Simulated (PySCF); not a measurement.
F$_{5}$Mo (SMILES [F][Mo+]([F])([F])([F])[F]), charge +1, singlet, at a GFN2-xTB geometry (such geometries of metal compounds can be far from the true shape) (the multiplicity is a formal guess) (all electrons, no relativity).

The PySCF input:
```python
from pyscf import gto, scf, dft

mol = gto.M(
    atom='''
Mo   -0.00000000    0.00000000    0.00000000
F     1.13923211   -0.67479094    1.06124415
F    -1.13923211    0.67479094   -1.06124415
F     0.19696813    1.53441364    0.76421247
F     0.99576562   -0.42956028   -1.34207718
F    -1.19273375   -1.10485336    0.57786471
''',
    basis='3-21g',
    charge=1,
    verbose=4,
)

mf = dft.RKS(mol)
mf.xc = 'blyp'
mf.kernel()
```

Problem. What does this run give for the total energy, HOMO energy, number of basis functions, Mulliken (on the basis functions themselves) charges in atom order, nuclear repulsion energy, HOMO-LUMO gap?

Solution. 
- total energy: -4455.1668 Eh
- HOMO energy: -17.01 eV
- number of basis functions: 81
- Mulliken (on the basis functions themselves) charges in atom order: Mo1 1.62, F2 -0.14, F3 -0.14, F4 -0.11, F5 -0.11, F6 -0.11
- nuclear repulsion energy: 745.4688 Eh
- HOMO-LUMO gap: 4.83 eV
